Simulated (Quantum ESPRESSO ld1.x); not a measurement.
Question: At II, 84 electrons, occupied as [Hg] 6p3.5 6d0.5 (fractional occupations, a model configuration). All-electron calculation, Dirac Kohn-Sham, exchange-only PBE, spin-unpolarised, spherical densities, point nucleus; open shells are shared between the two j in proportion to 2j + 1. Program: ld1.x of Quantum ESPRESSO 7.5.

Spin-orbit splittings of the eigenvalues, e(l+1/2) - e(l-1/2), with zeta = 2 splitting/(2l+1) and mean radii in bohr:

| shell | occ. | splitting (eV) | zeta (eV) | <r> j=l-1/2 | <r> j=l+1/2 |
|---|---|---|---|---|---|
| 2p | 6 | 2601 | 1734 | 0.05196 | 0.06126 |
| 3p | 6 | 586.3 | 390.9 | 0.1559 | 0.1728 |
| 3d | 10 | 123.3 | 49.30 | 0.1498 | 0.1548 |
| 4p | 6 | 146.4 | 97.63 | 0.3632 | 0.3983 |
| 4d | 10 | 27.30 | 10.92 | 0.4000 | 0.4111 |
| 4f | 14 | 6.494 | 1.855 | 0.4150 | 0.4209 |
| 5p | 6 | 29.85 | 19.90 | 0.8348 | 0.9206 |
| 5d | 10 | 3.924 | 1.570 | 1.101 | 1.138 |
| 6p | 3.5 | ? | ? | 2.257 | 2.556 |
| 6d | 0.5 | 0.1359 | 0.05435 | 4.741 | 4.909 |

Estimate the 6p splitting.

Answer: 3.437 eV (zeta = 2.291 eV).

The calculation behind this took 0.89 s of wall time on one thread of Intel Xeon at 2.6 GHz. The host was shared, so the time is rough.
